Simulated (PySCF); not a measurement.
A GIAO shielding run with PySCF 2.14 (density fitting, non-relativistic, gas phase) on `C#C[SiH2]N([SiH3])[SiH2]OC`, C3H11NOSi3:

```
$ OMP_NUM_THREADS=1 python probes_run.py task.json out

{"job": {"kind": "nmr", "xc": "PBE0", "basis": "pcSseg-1"}, "charge": 0, "multiplicity": 1}
C     -0.361352     2.195039     2.060055
C     -0.661731     1.598499     1.042212
Si    -1.123235     0.653858    -0.467481
N     -0.555553    -1.000992    -0.354987
Si    -1.677004    -2.342429    -0.473624
Si     1.142374    -1.234417    -0.041898
O      1.830038     0.211138    -0.487970
C      2.759854     0.969238     0.235675
H     -0.099827     2.727239     2.957583
H     -2.614323     0.580364    -0.531599
H     -0.622412     1.378084    -1.665364
H     -0.907151    -3.594979    -0.203523
H     -2.777039    -2.219438     0.529206
H     -2.292481    -2.435639    -1.832748
H      1.657938    -2.365775    -0.865027
H      1.451632    -1.490907     1.399635
H      2.826363     1.967911    -0.220903
H      3.765411     0.513642     0.210809
H      2.456254     1.096031     1.289605
```

Hardware: 1 thread of an Arm Neoverse N1, shared host. The job also computes population analyses, field gradients.

(1) How large is the calculation?

(2) How long does it take, and how much memory does it need?

(3) And these other runs on the same molecule and hardware: GIAO shielding at WP04/pcSseg-1?

Results:

(1) 86 electrons, 212 basis functions and 1167 auxiliary functions.

(2) 72 s of wall time, with 14 SCF cycles and 5 response iterations; peak memory 0.99 GiB. Times on a shared host scatter by some tens of per cent.

(3) WP04/pcSseg-1: 212 functions, 68 s.
